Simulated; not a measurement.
Consider the cleavage of the Si–Sb bond: `[CH3][Sb]([SiH3])[SH]` + `FCS` → `FCS[SiH3]` + `[CH3][SbH][SH]`.

Program: an electronic-structure code. Geometries: PBE0-D4/def2-TZVP. ΔE: electronic, gas phase. CCSD(T)/CBS adds triple-zeta CCSD(T) − MP2 to the extrapolated MP2 energy (def2 sets, frozen cores). Functionals use def2-TZVPP. B3LYP here is the variant with VWN-RPA as its local correlation; programs differ in this. Elements past krypton have def2 core potentials. For Sb outer-core shells are correlated without core-valence functions, which leaves a few kJ/mol of doubt a bond. One conformer a species, not always the lowest.

| level | ΔE (kJ/mol) |
| --- | --- |
| PBE | -13.5 |
| r2SCAN | -19.0 |
| PBE0 | -15.7 |
| B3LYP | -19.7 |
| HF/def2-TZVPP | -28.3 |
| MP2/def2-TZVPP | -17.0 |
| CCSD/def2-TZVPP | -19.1 |
| CCSD(T)/def2-TZVPP | -17.7 |

**Question.** What does CCSD(T)/CBS give? (An estimate is asked.)

**Answer.** The program gave: -14.6 kJ/mol. The listed levels differ from it by 1.1, -4.4, -1.1, -5.1, -13.7, -2.4, -4.5, -3.1 kJ/mol.

Largest T1 diagnostic among the species: 0.013.

In def2-TZVPP, CCSD(T) changes the Hartree–Fock value by +10.5 kJ/mol (the triples alone add +1.4 kJ/mol) and MP2 changes it by +11.3 kJ/mol. The D4 term adds +4.3 kJ/mol with B3LYP and +2.6 kJ/mol with PBE0; it sums over pairs of atoms, weighted by their polarisabilities, and B3LYP, whose exchange is more repulsive, gets the larger term.

CCSD(T)/CBS has its own doubt, a few kJ/mol and more with outer-core shells, so smaller differences from it don't rank the levels.

Wall times of runs on species here (6 to 11 atoms): PBE0-D4/def2-TZVPP single point (4 runs), 1.4 to 3.9 s each on 2 to 4 threads; PBE0-D4/def2-TZVP relaxation (4 runs), 13 to 44 s each on 2 to 4 threads; CCSD(T)/def2-TZVPP single point (4 runs), 14 s to 3.8 min each on 2 to 4 threads; PBE0-D4/def2-TZVP vibrational analysis (3 runs), 38 s to 2.3 min each on 2 threads. They ran on Arm Neoverse V1 or Arm Neoverse V2. The hosts were shared, so the times are rough. The program was a development build.
